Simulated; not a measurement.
Hf V, 68 electrons, occupied as [Xe] 4f14. Calculated with a radial shooting solver on a logarithmic mesh with Libxc functionals: Dirac Kohn-Sham, BLYP, spin-unpolarised, spherical densities, finite nucleus; Fermi nuclear charge, rms radius 5.347 fm.

Spin-orbit splittings of the eigenvalues, e(l+1/2) - e(l-1/2), with zeta = 2 splitting/(2l+1) and mean radii in bohr:

shell  occ.  splitting (eV)  zeta (eV)  <r> j=l-1/2  <r> j=l+1/2
2p        6            1192      794.8      0.06612      0.07384
3p        6           255.5      170.3       0.1981       0.2125
3d       10           55.73      22.29       0.1863       0.1907
4p        6           58.48      38.99       0.4746       0.5076
4d       10           10.71      4.283       0.5287       0.5402
4f       14           1.755     0.5014       0.6639       0.6755
5p        6           8.183      5.455        1.241        1.337
5d        0          0.8004     0.3201        1.806        1.845
6p        0           1.592      1.062        2.935        3.083

Cost: the run behind this took 0.2 s on one thread (processor not recorded).
